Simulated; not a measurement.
Reactions of C₃H₉NSi, SMILES `CC(C)[Si]N`.

Gas-phase electronic energies from the program, PBE0-D4/def2-TZVP geometries. CCSD(T)/CBS adds triple-zeta CCSD(T) − MP2 to the extrapolated MP2 energy (def2 sets, frozen cores). This one scheme is used for every species. Double bonds are as drawn, so ΔE can hold a change between cis and trans. For Br outer-core shells are correlated without core-valence functions, which leaves a few kJ/mol of doubt a bond. Scalar relativity is left out up to krypton. One conformer a species, not always the lowest.

**Question.** Order these by ΔE at CCSD(T)/CBS, lowest first. (Estimate.)
A. `CC(C)[Si]N` + HBr → `N[Si]Br` + `CCC`
B. `CC(C)[Si]N` + `[SiH3]N[SiH3]` → `N[Si]N([SiH3])[SiH3]` + `CCC`
C. `CC(C)[Si]N` + `N/C=C/C=O` → `CN/C=C/C=O` + `CC[Si]N`
D. `CC(C)[Si]N` + `CCC=O` → `CC(C)C=O` + `CC[Si]N`
E. `CC(C)[Si]N` + `CN[Si](O)(F)Cl` → `CN[Si](F)(Cl)OC` + `CC[Si]N`

**Answer.** A (-156.0 kJ/mol), B (-116.0 kJ/mol), D (-13.0 kJ/mol), C (+22.4 kJ/mol), E (+50.5 kJ/mol).

Largest T1 diagnostic: 0.016, for `N/C=C/C=O`.

Wall times of runs on species here: PBE0-D4/def2-TZVP vibrational analysis (11 runs), 3.5 s to 4.2 min each. They ran on 2 to 4 threads of various AMD EPYC, Arm Neoverse and Intel Xeon processors (where recorded). Some shared hosts; development build.
